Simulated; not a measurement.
mer-[Fe(H2O)3(CN)3]- (C3H6FeN3O3⁻) was relaxed with PBE0-D4 (def2-SVPD) in these states: charge -1 quintet, charge -1 triplet. The geometries follow in no particular order.

A:

```xyz
16

Fe    0.6560    0.1333   -0.0354
O     1.1072   -1.9817   -0.9290
H     0.6938   -2.5052   -0.2302
H     2.0568   -2.0112   -0.7656
O     0.3741    2.2821    0.8476
H    -0.2849    2.5893    0.2110
H     1.2140    2.6704    0.5782
O    -3.3657   -0.6685    0.1843
H    -2.6647   -0.9922    0.7645
H    -2.9068   -0.1136   -0.4593
C     2.6802    0.5145   -0.1509
N     3.8293    0.7081   -0.2197
C    -0.7440    0.8336   -1.4080
N    -1.6314    1.3466   -1.9668
C    -0.2233   -1.0075    1.4673
N    -0.7907   -1.7982    2.1120
```

B:

```xyz
16

Fe    0.139    0.085   -0.047
O    -1.680   -1.717    0.495
H    -0.930   -2.300    0.306
H    -1.986   -1.430   -0.375
O     1.798    1.775   -0.687
H     1.072    2.408   -0.601
H     1.724    1.457   -1.595
O     0.362    0.197    2.006
H     0.540   -0.712    2.279
H    -0.498    0.461    2.352
C    -0.285   -0.143   -1.939
N    -0.509   -0.278   -3.076
C    -1.011    1.672    0.078
N    -1.577    2.677    0.266
C     1.207   -1.557    0.104
N     1.634   -2.595    0.434
```

Judge from the bond lengths which geometry belongs to which state (an estimate).

A is the charge -1 quintet (Fe1–O8 4.107 Å, Fe1–O2 2.340 Å, Fe1–C13 2.082 Å); B is the charge -1 triplet (Fe1–O8 2.068 Å, Fe1–O2 2.617 Å, Fe1–C13 1.963 Å).

At PBE0-D4/def2-TZVPD a quintet lies 0.57 eV below the charge -1 triplet. The name describes the singlet; other states may take another shape. The charge -1 quintet has come apart into loosely held pieces.

Cost: of two timed runs behind this (PBE0-D4/def2-SVPD relaxation; inputs of 16 atoms), the shorter needed 4.6 min of wall time and the longer 11 min, on 4 threads of Intel Xeon 6975P-C. Launch command: `dft run in.yaml --threads 4 --pin off --events-out ev --progress --plain --max-ram 8704MiB`. The hosts were shared, and the program was a development build.
